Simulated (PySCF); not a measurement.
# Dipole moment and polarisability of Zr(C5H4Me)F3

Species: Zr(C5H4Me)F3, C₆H₇F₃Zr (singlet state).
Structure used (PBE0-D3(BJ)/def2-SVP), in Å, numbered top down from 1:
```xyz
17
C6H7F3Zr angstrom
Zr    -0.2282   -0.4817   -1.5678
C      0.3287    0.5239    0.6753
C      1.2212    1.7222    0.7419
C     -1.0869    0.5261    0.5646
C     -1.5409   -0.8158    0.5408
C     -0.4083   -1.6596    0.6411
C      0.7403   -0.8359    0.7216
H      2.1970    1.5223    0.2765
H      1.4045    2.0074    1.7904
H      0.7705    2.5889    0.2374
H     -1.7139    1.4140    0.4834
H     -2.5757   -1.1435    0.4397
H     -0.4205   -2.7494    0.6292
H      1.7733   -1.1794    0.7811
F      1.6017   -0.4708   -2.1406
F     -1.0473    1.0479   -2.3838
F     -1.0440   -2.0172   -2.3705
```

Level: wB97X-D/def2-SVPD (PySCF), static field, nuclei fixed, core orbitals frozen in the response. The polarisability tensor in these axes (au):

```
x   96.25  5.55  2.32
y    5.55 99.91  3.16
z    2.32  3.16 94.27
```

Question: Give the principal values, the mean and the anisotropy Δα = √{½[(α1 − α2)² + (α2 − α3)² + (α1 − α3)²]}.

Answer: Principal values 92.24, 92.88 and 105.31 au; mean 96.81 au = 14.35 Å³ = 15.96 × 10⁻⁴⁰ C²·m²/J; Δα = 12.77 au (13 % of the mean).

Question: What is the dipole moment, and where does it point?

Answer: (0.04, 0.45, 3.58) D, 3.61 D in size, pointing from the negative to the positive side. Measured along this direction, the outermost atoms are F17 at the negative end and H9 at the positive end.

Question: What depolarisation ratio follows for Rayleigh scattering of linearly polarised light, taking the static tensor?

Answer: ρ = 3Δα²/(45ᾱ² + 4Δα²) = 489.2/(421749 + 652.2) = 0.00116.

Question: Molar refractivity from α?

Answer: Lorentz–Lorenz: R = (4π/3)N_A α = 2.5225 cm³/(mol·Å³) × 14.35 Å³ = 36.2 cm³/mol, in the limit of long wavelengths.

Question: Sum over states: ᾱ = Σ f/ω², ω in Eh. What share falls to these 10 lowest TDDFT singlets (eV, f)? 5.52, 0.0029; 5.63, 0.0211; 5.72, 0.0047; 5.88, 0.0103; 5.93, 0.0820; 5.99, 0.0458; 6.83, 0.0130; 7.13, 0.0663; 7.28, 0.0429; 7.33, 0.0113.

Answer: They add up to 5.49 au, 5.7 % of the 96.81 au; the largest single term is 1.72 au, from the state at 5.93 eV. Terms in order: 0.07, 0.49, 0.11, 0.22, 1.72, 0.94, 0.21, 0.97, 0.60, 0.16 au. Higher excitations give the rest. The strengths listed sum to 0.300.

Question: Along which axes do the principal values lie, and how far do the nuclei extend along each?

Answer: Largest value along (0.55, 0.76, 0.33), where the nuclei span 5.82 Å; middle along (-0.16, -0.29, 0.94), 3.85 Å; least along (0.82, -0.58, -0.04), 4.33 Å. The strongest response lies along the longest span, while the other two are in reverse order.

Isolated species at its PBE0-D3(BJ)/def2-SVP geometry, gas phase. Atoms past krypton carry effective core potentials; spin–orbit coupling is left out.

These values come from a run that also computed excited states. Hardware: one thread of an Arm Neoverse N1, shared host with 64 logical CPUs at a one-minute load of 58. Cost: 4.1 min (grids of density and orbitals included), 1.6 GiB resident at most.

wB97X-D is run here without its empirical dispersion term; that term would change no orbital, density or response property at a fixed geometry.
